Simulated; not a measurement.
In, 49 electrons, occupied as [Kr] 4d10 5s2 5p1.

Calculated with a radial shooting solver on a logarithmic mesh with Libxc functionals: scalar-relativistic Kohn-Sham, BLYP, spin-polarised, spherical densities, point nucleus; open shells are filled with parallel spins first (spin-orbit coupling, left out, can overturn this in heavy ions).

Energy parts (Ry):
part                        energy
total                 -11764.50703
kinetic                12262.93586
electron-nucleus      -28444.89506
Hartree                 4737.67062
exchange-correlation    -320.21845

Orbitals (lengths in bohr, moments of r in powers of bohr; r(max) is where P^2 peaks):
| orbital | occ. | eigenvalue (Ry) | <r^2> | <1/r> | r(max) |
|---|---|---|---|---|---|
| 1s up | 1 | -2040.226 | 0.001194 | 51.86 | 0.01922 |
| 1s down | 1 | -2040.225 | 0.001194 | 51.86 | 0.01922 |
| 2s up | 1 | -305.4706 | 0.01947 | 11.82 | 0.1086 |
| 2s down | 1 | -305.4705 | 0.01947 | 11.82 | 0.1086 |
| 2p up | 3 | -274.1981 | 0.01536 | 11.38 | 0.08691 |
| 2p down | 3 | -274.1976 | 0.01536 | 11.38 | 0.08691 |
| 3s up | 1 | -57.93343 | 0.1390 | 4.180 | 0.3155 |
| 3s down | 1 | -57.93278 | 0.1390 | 4.180 | 0.3155 |
| 3p up | 3 | -47.69508 | 0.1399 | 3.981 | 0.3088 |
| 3p down | 3 | -47.69435 | 0.1399 | 3.981 | 0.3088 |
| 3d up | 5 | -31.79333 | 0.1251 | 3.753 | 0.2581 |
| 3d down | 5 | -31.79269 | 0.1251 | 3.753 | 0.2581 |
| 4s up | 1 | -8.77378 | 0.8137 | 1.635 | 0.7693 |
| 4s down | 1 | -8.77242 | 0.8136 | 1.635 | 0.7694 |
| 4p up | 3 | -5.72100 | 0.9726 | 1.478 | 0.8154 |
| 4p down | 3 | -5.71953 | 0.9721 | 1.478 | 0.8154 |
| 4d up | 5 | -1.35139 | 1.696 | 1.135 | 0.9307 |
| 4d down | 5 | -1.34676 | 1.682 | 1.138 | 0.9305 |
| 5s up | 1 | -0.61130 | 7.845 | 0.4922 | 2.157 |
| 5s down | 1 | -0.58056 | 7.819 | 0.4950 | 2.143 |
| 5p up | 1 | -0.19299 | 16.31 | 0.3456 | 2.858 |
| 5p down | 0 | -0.16225 | 17.40 | 0.3393 | 2.858 |

The highest occupied level is 5p up at -2.626 eV. Spin moment in Bohr magnetons: 1.

The run behind this took 0.27 s (wall time) on one thread (processor not recorded).
